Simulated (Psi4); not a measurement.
BaCl$_{2}$, triplet, at a GFN2-xTB geometry (such geometries of metal compounds can be far from the true shape) (a higher spin typed on purpose: for a closed-shell molecule this is an excited state) (core potentials on Ba).

Input for Psi4:
```
memory 2 GB

molecule {
0 3
Ba    0.44788765    0.54476620    0.61738623
Cl    0.18854736   -0.67339810   -1.88635475
Cl   -1.66394199   -1.12112585   -0.14738811
}

set {
  basis def2-tzvpd
  reference uks
}

energy('pbe')
print_variables()
```

Q: Give the nuclear repulsion energy that Psi4 prints, with Ba's charge reduced by its core potential.

A: 123.6168 Eh

Q: Predict the dipole moment from PBE/def2-TZVPD.

A: 3.43 D

The dipole moment belongs to the state on which the SCF converged, which isn't shown to be the lowest triplet. The nuclear repulsion energy depends only on the geometry and the core charges.
